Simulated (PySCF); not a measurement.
ZnH2O2

ZnH2O2 is a small molecule, neutral, singlet. The structure, one conformer, was relaxed in the gas phase by PBE0-D3(BJ)/def2-SVP. No frequency run checks that it is a minimum.

SMILES: [OH][Zn][OH]

```
atom   x (Å)   y (Å)   z (Å)
  O1  -0.166   0.126  -1.791
 Zn2  -0.151   0.164  -0.024
  O3  -0.308   0.392   1.722
  H4   0.397  -0.545  -2.188
  H5   0.253  -0.174   2.260
```

Shieldings: GIAO PBE0/pcSseg-2. Shifts are against computed references at the same level: H TMS (σ 31.24 ppm). Core levels by delta-SCF with SCAN, pcX-2 on the ionised atom and pcseg-1 elsewhere, spin-free X2C; from the vacuum level, for chosen atoms.

**Question.** Give the NMR and core-level values of the distinct atoms.

**Answer.** 
```tsv
atoms	bonded to	σ (ppm)	δ (ppm)	core level (eV)
O1 O3	1 Zn + 1 H	349.3	-	1s 537.73
Zn2	2 O	1603.5	-	-
H4 H5	1 O	31.26	-0.02	-
```

Values are those of this one static structure; atoms that internal rotation interchanges would show their mean in an NMR spectrum.

**Question.** By CAM-B3LYP/def2-SVPD (TDDFT singlets, Tamm-Dancoff triplets, ionisation by delta-SCF), where does absorption start, and what does vertical ionisation take?

**Answer.** The first singlet with intensity lies at 6.24 eV (f 0.080); what lies below it is dark. The lowest singlet lies at 5.48 eV (f 0.000), the strongest of the first 6 at 6.64 eV (f 0.099), the lowest triplet at 5.12 eV; vertical ionisation takes 10.94 eV.

Timing: 3 timed runs behind this (inputs of 5 atoms) took 4.8 to 53 s of wall time each, on one thread of Arm Neoverse N1. Of these: PBE0/pcSseg-2 NMR shielding, 20 s; TDDFT CAM-B3LYP/def2-SVPD, 53 s. This isn't a like-for-like benchmark. The hosts were shared, so the times are rough.
